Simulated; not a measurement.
Molecule: SnO (charge 0, singlet). 
Coordinates optimised at B3LYP-D3(BJ)/def2-TZVP:
```xyz
2

Sn     0.0000     0.0000    -0.2526
O      0.0000     0.0000     1.5791
```

Quantity: vertical triplet-singlet gap (E(triplet) - E(singlet); each state is the SCF solution reached for its spin; for the singlet the Hartree-Fock reference is unstable and T1 is 0.038), in kcal/mol. Conventions: valence correlation only, UHF/UKS for unpaired electrons, spin-orbit terms neglected. The frozen core is the preceding noble-gas configuration, with the filled d and f shells of earlier blocks. Elements after Kr use the def2 effective core potentials (scalar-relativistic). CBS marks a two-point X^-3 extrapolation of the correlation energy; Hartree-Fock from the larger set. [CCSD(T)-MP2]/basis is that difference in the basis named.

```
level                                                          program  vertical triplet-singlet gap (kcal/mol)
-------------------------------------------------------------  -------  ---------------------------------------
HF/def2-QZVPPD                                                 unnamed                                     20.1
SVWN5/def2-TZVPD                                               unnamed                                     77.8
PBE/def2-TZVPD                                                 unnamed                                     72.8
r2SCAN/def2-TZVPD                                              unnamed                                      ___
BHLYP/def2-TZVPD                                               unnamed                                     53.4
B2PLYP/def2-TZVPD                                              unnamed                                      ___
RI-MP2/def2-QZVPPD                                             unnamed                                     87.6
SCS-MP2/def2-TZVPPD                                            unnamed                                     81.4
CCSD/def2-SVPD                                                 unnamed                                     67.1
CCSD/def2-TZVPPD                                               unnamed                                      ___
CCSD/CBS(def2-TZVPPD,def2-QZVPPD)                              unnamed                                      ___
CCSD(T)/def2-TZVPPD                                            unnamed                                     73.0
RI-MP2/CBS(def2-TZVPPD,def2-QZVPPD)+[CCSD(T)-MP2]/def2-SVPD    unnamed                                     74.9
RI-MP2/CBS(def2-TZVPPD,def2-QZVPPD)+[CCSD(T)-MP2]/def2-QZVPPD  unnamed                                     74.2
CCSD(T)/CBS(def2-TZVPPD,def2-QZVPPD)                           unnamed                                      ___
```

Question: Complete the blanks.

Answer: 
- r2SCAN/def2-TZVPD, vertical triplet-singlet gap (kcal/mol): 67.0
- B2PLYP/def2-TZVPD, vertical triplet-singlet gap (kcal/mol): 76.3
- CCSD/def2-TZVPPD, vertical triplet-singlet gap (kcal/mol): 64.8
- CCSD/CBS(def2-TZVPPD,def2-QZVPPD), vertical triplet-singlet gap (kcal/mol): 65.5
- CCSD(T)/CBS(def2-TZVPPD,def2-QZVPPD), vertical triplet-singlet gap (kcal/mol): 74.0
